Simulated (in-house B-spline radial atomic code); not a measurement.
Orbital energies and mean radii along the 90-electron series, configuration [Rn] 5f4. The effective charge is n√(-2ε), a non-relativistic measure. Computed with an all-electron radial atomic-structure program (B-spline basis): Dirac-Hartree-Fock, average of the configuration, finite nuclei.

| ion | Z | energy of 6s1/2 (Eh) | mean radius of 6s1/2 (bohr) | energy of 6p1/2 (Eh) | mean radius of 6p1/2 (bohr) | energy of 5p3/2 (Eh) | mean radius of 5p3/2 (bohr) | effective charge of 6s1/2 |
| --- | --- | --- | --- | --- | --- | --- | --- | --- |
| U2+ | 92 | -2.4823 | 1.5156 | -1.7041 | 1.6799 | -8.3955 | 0.77564 | 13.369 |
| Np3+ | 93 | -3.0476 | 1.458 | -2.2182 | 1.6019 | -9.2882 | 0.75878 | 14.813 |
| Pu4+ | 94 | ? | ? | ? | ? | ? | ? | ? |
| Am5+ | 95 | -4.3658 | 1.3497 | -3.4258 | 1.4611 | -11.322 | 0.72657 | 17.73 |
| Cm6+ | 96 | ? | ? | ? | ? | ? | ? | ? |
| Bk7+ | 97 | -5.8805 | 1.2554 | -4.8251 | 1.3441 | -13.611 | 0.69657 | 20.577 |

**Question.** Fill in the row of Pu4+.

**Answer.** energy of 6s1/2 (Eh): -3.6797; mean radius of 6s1/2 (bohr): 1.4022; energy of 6p1/2 (Eh): -2.796; mean radius of 6p1/2 (bohr): 1.5283; energy of 5p3/2 (Eh): -10.27; mean radius of 5p3/2 (bohr): 0.7424; effective charge of 6s1/2: 16.277.

**Question.** Fill in the row of Cm6+.

**Answer.** energy of 6s1/2 (Eh): -5.1004; mean radius of 6s1/2 (bohr): 1.3008; energy of 6p1/2 (Eh): -4.1029; mean radius of 6p1/2 (bohr): 1.3999; energy of 5p3/2 (Eh): -12.438; mean radius of 5p3/2 (bohr): 0.7113; effective charge of 6s1/2: 19.163.

**Question.** How does the screening of 6s1/2 change?

**Answer.** Z less the effective charge goes from 78.63 at Z = 92 to 76.42 at Z = 97; as the effective charge is taken from the energy by the non-relativistic formula, relativistic binding enters this too.

Run times: 6 timed runs behind this took 1.2 to 2.3 s of wall time each (median 1.6 s), on one thread (processor not recorded).
